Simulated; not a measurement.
Compare A (`C[CH2][Ge][SH]`) with its isomer B (`C=C[S][GeH3]`).

Calculated with an electronic-structure code (gas phase, PBE0-D4/def2-TZVP geometries, no zero-point term in ΔE). CCSD(T)/CBS is the MP2 limit (def2-TZVPP, def2-QZVPP) plus CCSD(T) − MP2 in def2-TZVPP, frozen cores. DFT in def2-TZVPP. B3LYP here is the variant with VWN-RPA as its local correlation; programs differ in this. For Ge outer-core shells are correlated without core-valence functions, which leaves a few kJ/mol of doubt a bond. Scalar relativity is left out up to krypton. One conformer a species, not always the lowest.

A:

Z-matrix (Å, degrees):
```
C
C 1 1.514
H 1 1.094 2 111.6
H 1 1.094 2 111.7 3 119.7
H 1 1.093 2 111.7 3 -119.7
Ge 2 2.007 1 123.1 3 -179.9
H 2 1.099 1 110.9 3 -57.6
H 2 1.099 1 110.9 3 57.8
S 6 2.227 2 102.3 1 -0.5
H 9 1.345 6 100.7 2 0.1
```

B:

```xyz
10

C     1.4625    1.4414   -0.9062
C     0.7814    0.3394   -0.6210
S    -0.9587    0.2067   -0.8356
Ge   -1.4400   -1.0885    0.9049
H     0.9704    2.3525   -1.2264
H     2.5439    1.4497   -0.8364
H     1.2954   -0.5635   -0.3024
H    -2.8935   -1.5348    0.7087
H    -1.2799   -0.3116    2.2211
H    -0.4816   -2.2913    0.8934
```

Q: Which is lower in electronic energy at CCSD(T)/CBS, and by how much? (Best estimate.)

A: The calculation gave: A, by 18.9 kcal/mol.

Q: Give E(B) − E(A) in kcal/mol with HF/def2-TZVPP, MP2/def2-TZVPP, B3LYP, LDA (SPW92), CCSD(T)/def2-SVP, CCSD/def2-TZVPP, B3LYP-D4. (An estimate is asked.)

A: Computed: HF/def2-TZVPP 13.6, MP2/def2-TZVPP 16.3, B3LYP 19.4, LDA (SPW92) 20.4, CCSD(T)/def2-SVP 16.8, CCSD/def2-TZVPP 16.5, B3LYP-D4 20.1. None reverses the order clearly.

Q: Does the order hold for the free energy at 298.15 K (harmonic terms from PBE0-D4)? (An estimate is asked.)

A: The calculation gave: Yes: G(B) − G(A) = +14.3 kcal/mol, for one conformer each. Modes under 60 cm⁻¹, often nearly free rotors, make the harmonic entropy too high.

Largest T1 diagnostic: 0.013.

At CCSD(T), def2-SVP lies −2.1 kcal/mol from the extrapolated value and def2-TZVPP −2.6 kcal/mol. Leaving LDA and LC-ωPBE aside and taking each functional with its dispersion term where it has one, the values, not all of them listed here, spread over 6.5 kcal/mol, from B97M-V to BLYP-D4.

Wall-clock times of runs on species here (10 atoms): BLYP-D4/def2-TZVPP single point (2 runs), 1.1 s each; PBE0-D4/def2-TZVPP single point (2 runs), 1.6 s each; CCSD(T)/def2-SVP single point (2 runs), 2.9 to 3.1 s each; B97M-V/def2-TZVPP single point (2 runs), 3.7 to 3.9 s each; PBE0-D4/def2-TZVP relaxation (2 runs), 10 to 24 s each; PBE0-D4/def2-TZVP vibrational analysis (2 runs), 73 to 88 s each. They ran on 4 threads of Intel Xeon 6975P-C. The hosts were shared, and the program was a development build.
